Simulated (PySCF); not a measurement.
Constitutional and geometric isomers with formula C3H4Cl2. Isolated molecules, 0 K electronic values unless said otherwise. Strings in code marks are SMILES.

Method: PySCF 2.14.0 with PBE-D3(BJ)/def2-TZVP // B3LYP-D3(BJ)/def2-TZVP. All candidates: neutral, multiplicity 1. 

The HOMO–LUMO gap is 4.83 eV. The dipole moment comes out as 1.81 D and the HOMO is -6.03 eV.

### Question
Which member has these values?
A. `CC=C(Cl)Cl`
B. `ClC1(Cl)CC1`
C. `C/C(Cl)=C\Cl`

### Answer
A, `CC=C(Cl)Cl`. The others give `ClC1(Cl)CC1`: 5.54 eV, 2.09 D, -6.59 eV; `C/C(Cl)=C\Cl`: 4.68 eV, 0.74 D, -5.99 eV
